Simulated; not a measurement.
Isoelectronic series with 24 electrons, each ion in its NIST ground configuration. Calculated with a radial shooting solver on a logarithmic mesh with Libxc functionals: Dirac Kohn-Sham, PBE, spin-unpolarised, spherical densities, finite nucleus; open shells are shared between the two j in proportion to 2j + 1; Fermi nuclear charge, rms radius of each element as measured or else 0.836 A^(1/3) + 0.57 fm. Total energies (hartree) and orbital eigenvalues (hartree):

ion    configuration  E (hartree)      3d5/2      3d3/2
Ge8+        [Ar] 3d6  -2075.36376   -7.19276   -7.22168
Rb13+       [Ar] 3d6  -2907.16466  -15.68765  -15.76013
Mo18+       [Ar] 3d6  -3889.03435  -27.02323  -27.17416
Ag23+       [Ar] 3d6  -5024.58583  -41.16524  -41.44425
Te28+       [Ar] 3d6  -6318.24556  -58.10036  -58.57453
La33+       [Ar] 3d6   -7775.3539  -77.82375  -78.58046
Sm38+       [Ar] 3d6   -9402.2471  -100.3350  -101.4849
Ho43+       [Ar] 3d6  -11206.5503  -125.6365  -127.3164
Hf48+       [Ar] 3d6  -13197.2955  -153.7323  -156.1087
Ir53+       [Ar] 3d6  -15385.4434  -184.6282  -187.9004
Pb58+       [Ar] 3d6  -17784.0495  -218.3307  -222.7348
Fr63+       [Ar] 3d6  -20408.8814  -254.8477  -260.6598
U68+        [Ar] 3d6  -23279.7176  -294.1870  -301.7279
Bk73+       [Ar] 3d6  -26422.2871  -336.3569  -345.9957
No78+       [Ar] 3d6  -29866.0839  -381.3665  -393.5255
Bh83+       [Ar] 3d6  -33651.6720  -429.2240  -444.3828

Timing: 16 timed runs behind this took 0.06 to 0.08 s of wall time each (median 0.07 s), on one thread (processor not recorded).
